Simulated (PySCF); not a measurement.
Al(F)2(Cl)(OH2) (AlClF2H2O), SMILES O.[F][Al]([F])[Cl] (of its parts, which are bonded in the computed structure), neutral, multiplicity 1.

Geometry optimised at PBE0-D3(BJ)/def2-SVP.

Method: IEF-PCM-ωB97X/def2-SVP run with PySCF 2.14.0.

The values are the electrostatic part of the solvation free energy, E(continuum) − E(gas) at the gas-phase geometry, in a cavity of scaled van der Waals radii (PySCF's table); cavitation and dispersion terms are not included. A continuum can't describe solvent molecules that bind to the metal. In vacuum the orbital gap is 13.06 eV. The dipole moment in vacuum is 5.26 D.

Computed values in water (ε = 78.36), 1-octanol (ε = 9.86), N,N-dimethylformamide (ε = 37.22):
```csv
solvent,ε,ΔG(elec) (kcal/mol),dipole (D),gap (eV)
water,78.36,-16.5,5.97,14.16
1-octanol,9.86,-14.4,5.88,14.07
"N,N-dimethylformamide",37.22,-16.2,5.96,14.14
```
